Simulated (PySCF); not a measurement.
**Fine-structure interval of Fm⁹¹⁺ by level of theory**

Fm⁹¹⁺ [He] 2s2 2p5 [2p1/2^2 2p3/2^3, M_J = 3/2] → Fm⁹¹⁺ [He] 2s2 2p5 [2p1/2^1 2p3/2^4, M_J = 1/2], as a difference of total energies. Computed with PySCF 2.14 in an even-tempered Gaussian basis (16 s from 96 bohr⁻², ratio 2.4; 14 p from 120 bohr⁻², ratio 2.4; 5 d from 420 bohr⁻², ratio 2.6; 4 f from 620 bohr⁻², ratio 2.6), with the two-component X2C-1e Hamiltonian. Correlated levels: nothing frozen; the 26 highest virtual spinors dropped. "Screened" scales the spin-orbit matrix elements by Boettger's factors to mimic the two-electron term; Breit and QED terms are absent.

| method | fine-structure interval (cm⁻¹) |
| --- | --- |
| GHF (screened spin-orbit) | 48472000 |
| GMP2 (screened spin-orbit) | 48475000 |
| GHF (bare spin-orbit) | 49757000 |
